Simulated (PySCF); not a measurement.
Species: C5H11N2Si (doublet state).
Cartesian coordinates in Å at the GFN2-xTB level; atoms count from 1:
```xyz
19
C5H11N2Si angstrom
C      3.185    0.547   -0.537
C      2.201   -0.083    0.077
C      0.748    0.105   -0.229
C      0.107   -1.197   -0.736
N     -1.288   -1.155   -0.372
Si    -1.516   -0.307    1.129
C     -3.049    0.820    1.012
N      0.013    0.466    0.965
H      4.218    0.388   -0.276
H      2.997    1.246   -1.335
H      2.401   -0.777    0.883
H      0.632    0.887   -0.997
H      0.620   -2.056   -0.278
H      0.216   -1.279   -1.822
H     -1.787   -1.995   -0.614
H     -3.029    1.420    0.105
H     -3.960    0.232    1.011
H     -3.090    1.490    1.864
H      0.371    1.257    1.471
```

The hyperfine couplings belong to this conformer and change with its torsions.

Identity: `C[Si]1N[C@@H](C=C)CN1` [radical].

Level of theory: UKS B3LYP, pcH-1 on C H N Si, non-relativistic, mean-field spin-orbit, GIAO in PySCF 2.14.0. The structure is a single GFN2-xTB conformer in the gas phase; no vibrational or solvent corrections. The geometry wasn't refined by DFT: couplings that depend on bond lengths, twists or pyramidal angles can differ widely from those at the functional's own minimum, by a factor of two or more for some ions and for spin on atoms past the first row. No stability test was run, so a lower SCF solution isn't excluded.

Task: The isotropic 13C couplings are +140.5, +3.2, -1.7 MHz. Assign them to C3; C4; C7.

Result: 
```
site  a_iso (MHz)  ρ(0) (bohr⁻³)          position  distance from Si6 (Å)  spin population  largest |T| (MHz)
  C3         +3.2        +0.0029  2 bonds from Si6                   2.67            +0.01                2.8
  C4         -1.7        -0.0015  2 bonds from Si6                   2.63            -0.01                1.2
  C7       +140.5        +0.1250   1 bond from Si6                   1.91            +0.09               23.0
```

Task: The isotropic 14N couplings are +27.7, +5.9 MHz. Assign them to N5; N8.

Result: 
| site | a_iso (MHz) | ρ(0) (bohr⁻³) | position | distance from Si6 (Å) | spin population | largest \|T\| (MHz) |
| --- | --- | --- | --- | --- | --- | --- |
| N5 | +5.9 | +0.0184 | 1 bond from Si6 | 1.74 | +0.08 | 11.8 |
| N8 | +27.7 | +0.0857 | 1 bond from Si6 | 1.72 | +0.07 | 9.0 |

ρ(0) is the spin density at the nucleus and T the dipolar tensor; a_iso includes a spin–orbit part; entries for several nuclei are means. The Mulliken spin populations are largest on Si6 (+0.73), C7 (+0.09), N5 (+0.08) and N8 (+0.07). No atom but Si6 exceeds +0.15. The angles at Si6 add up to 317.4°, so it is pyramidal.

Nuclei that the bonding pattern makes equivalent are averaged, as if the motion that swaps them (rotation, inversion, ring flip) were fast. The three 1H nuclei of mean +6.0 MHz run from -8.7 to 35.3 MHz in the frozen geometry.

On one thread of an Arm Neoverse V1, no GPU, shared host, this took 2.0 min (grids of density and orbitals included) and 1.1 GiB of memory at its peak.
